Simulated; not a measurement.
Isolated molecules relaxed with PBE0-D4/def2-TZVP; ΔE leaves out vibrations. CCSD(T)/CBS is the MP2 limit (def2-TZVPP, def2-QZVPP) plus CCSD(T) − MP2 in def2-TZVPP, frozen cores. DFT in def2-TZVPP. Each species was taken in one conformer, which may not be the lowest.

`C=NB(C)[SiH3]` → `C=C([SiH3])BN`  (isomerisation)

```
  level  ΔE (kJ/mol)
ωB97M-V        -67.7
 B2PLYP        -60.3
```

Question: What does CCSD(T)/CBS give? (Estimate.)

Answer: the program gave: -69.8 kJ/mol. The listed levels differ from it by 2.1, 9.5 kJ/mol.

Largest T1 diagnostic among the species: 0.015.

The D4 term adds −3.7 kJ/mol with B3LYP and −1.7 kJ/mol with PBE0; it sums over pairs of atoms, weighted by their polarisabilities, and B3LYP, whose exchange is more repulsive, gets the larger term. In def2-TZVPP, CCSD(T) changes the Hartree–Fock value by +13.6 kJ/mol (the triples alone add +2.0 kJ/mol) and MP2 changes it by +6.1 kJ/mol.

B3LYP here is the variant with VWN-RPA as its local correlation; programs differ in this.

CCSD(T)/CBS has its own doubt, a few kJ/mol and more with outer-core shells, so smaller differences from it don't rank the levels.

Wall-clock times of runs on species here (13 atoms): PBE0-D4/def2-TZVPP single point (2 runs), 3.3 to 4 s each; PBE0-D4/def2-TZVP vibrational analysis, 3.3 min. They ran on 4 threads of Arm Neoverse V1 or Intel Xeon Platinum 8175M. The hosts were shared, so the times are rough. The program was a development build.
